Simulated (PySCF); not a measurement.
## Computed properties of Al(H)2(Me)(AsH3) (CH8AlAs), SMILES [AsH3].[CH3][AlH2] (of its parts, which are bonded in the computed structure), neutral, multiplicity 1

Al(H)2(Me)(AsH3) (CH8AlAs), SMILES [AsH3].[CH3][AlH2] (of its parts, which are bonded in the computed structure), neutral, multiplicity 1. Geometry optimised at ωB97X-D3(BJ)/def2-SVP. The structure was generated by enumeration; whether it is a known compound was not checked. One conformer was computed; it need not be the lowest. All values are computed for the isolated molecule unless a solvent is named; none is compared with measurement here.

**Structure.** The optimised structure has Cs symmetry. All 27 harmonic modes at ωB97X-D3(BJ)/def2-SVP (PySCF) are real, so it is a minimum.

**Vibrations.** The strongest infrared lines (harmonic, unscaled, degenerate partners summed) lie at 721 cm⁻¹ (545 km/mol, H 80 %, C 11 %, Al 9 %), 1885 cm⁻¹ (305 km/mol, H 95 %), 789 cm⁻¹ (226 km/mol, H 93 %). The softest mode is at 84 cm⁻¹ and the zero-point energy is 46.6 kcal/mol.

**Electronic structure.** HF/def2-TZVP (PySCF) places the frontier levels at -10.53 and 2.66 eV, a gap of 13.19 eV, and gives a dipole moment of 3.93 D and a mean polarisability of 70.3 bohr³. PBE/def2-TZVP (PySCF) at the same geometry gives -6.26 and -1.09 eV, so its gap is 8.02 eV narrower. An orbital gap is neither the optical nor the fundamental gap.

**Excitations.** TDA-ωB97X/def2-SVPD (PySCF) has S1 at 6.80 eV (182 nm, f = 0.002, dark); the most intense of the 10 singlets computed lies at 7.71 eV (f = 0.34). T1 (TDA) is at 6.43 eV, 0.37 eV under S1. TDA-PBE/def2-SVPD (PySCF) puts S1 at 5.20 eV. No vertical singlet excitation falls in the visible range (under 3.1 eV).

**NMR.** GIAO shifts at KT2/pcSseg-1 (PySCF) (non-relativistic, atoms alike by connectivity averaged): ¹³C at -11.5 ppm against TMS; ¹H from -0.2 to 4.6 ppm against TMS.
